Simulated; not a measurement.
Reactions of C$_{2}$H$_{2}$F$_{6}$HfO (`FC(F)(F)C[O][Hf]([F])([F])[F]`).

Computed with an electronic-structure code on PBE0-D4/def2-TZVP structures; ΔE is electronic, products minus reactants. CBS: MP2 limit from def2 TZ/QZ plus the TZ coupled-cluster correction, frozen cores. This one scheme is used for every species. DFT in def2-TZVPP. def2 core potentials past Kr. For Br, Ga, Hf, In, Sn outer-core shells are correlated without core-valence functions, which leaves a few kJ/mol of doubt a bond. Scalar relativity is left out up to krypton. Each species was taken in one conformer, which may not be the lowest. Close contacts that the SMILES don't draw, and that count in the energies: H···Hf 2.70 Å in `C[S][Hf]([F])([F])[F]`; F···In 2.52 Å in `[F][In]([F])[O]CC(F)(F)F`.

```tsv
reaction	CCSD(T)/CBS(def2) (eV)
`FC(F)(F)C[O][Hf]([F])([F])[F]` + `C[NH][GaH2]` → `C[NH][Hf]([F])([F])[F]` + `FC(F)(F)C[O][GaH2]`	0.56
`FC(F)(F)C[O][Hf]([F])([F])[F]` + CH₃NH₂ → `C[NH][Hf]([F])([F])[F]` + `OCC(F)(F)F`	0.72
`FC(F)(F)C[O][Hf]([F])([F])[F]` + HBr → `[F][Hf]([F])([F])[Br]` + `OCC(F)(F)F`	-0.22
`FC(F)(F)C[O][Hf]([F])([F])[F]` + `ClBCl` → `[F][Hf]([F])([F])[Cl]` + `FC(F)(F)COBCl`	-0.69
`FC(F)(F)C[O][Hf]([F])([F])[F]` + `C[O][SnH]([CH3])[SH]` → `[F][Hf]([F])([F])[SH]` + `C[O][SnH]([CH3])[O]CC(F)(F)F`	?
`FC(F)(F)C[O][Hf]([F])([F])[F]` + `C[S][In]([F])[F]` → `C[S][Hf]([F])([F])[F]` + `[F][In]([F])[O]CC(F)(F)F`	1.13
`FC(F)(F)C[O][Hf]([F])([F])[F]` + H–F → `FCC(F)(F)F` + `[OH][Hf]([F])([F])[F]`	?
```

**Question.** Fill in the missing values. (Estimate.)

**Answer.** The program gave: `FC(F)(F)C[O][Hf]([F])([F])[F]` + `C[O][SnH]([CH3])[SH]` → `[F][Hf]([F])([F])[SH]` + `C[O][SnH]([CH3])[O]CC(F)(F)F`: +0.82 eV; `FC(F)(F)C[O][Hf]([F])([F])[F]` + H–F → `FCC(F)(F)F` + `[OH][Hf]([F])([F])[F]`: +0.17 eV.

Largest T1 diagnostic: 0.016, for `[F][Hf]([F])([F])[SH]`.

Wall-clock times of runs on species here (2 to 19 atoms): PBE0-D4/def2-TZVPP single point (20 runs), 0.15 to 6 s each on 2 to 6 threads, plus one NVIDIA H100 GPU for 5 of the runs; PBE0-D4/def2-TZVP vibrational analysis (16 runs), 1.2 s to 4.6 min each on 2 to 4 threads, plus one NVIDIA H100 GPU for 2 of the runs. They ran on various AMD EPYC, Arm Neoverse and Intel Xeon processors (where recorded). Some hosts and some GPUs were shared, so the times are rough. The program was a development build.
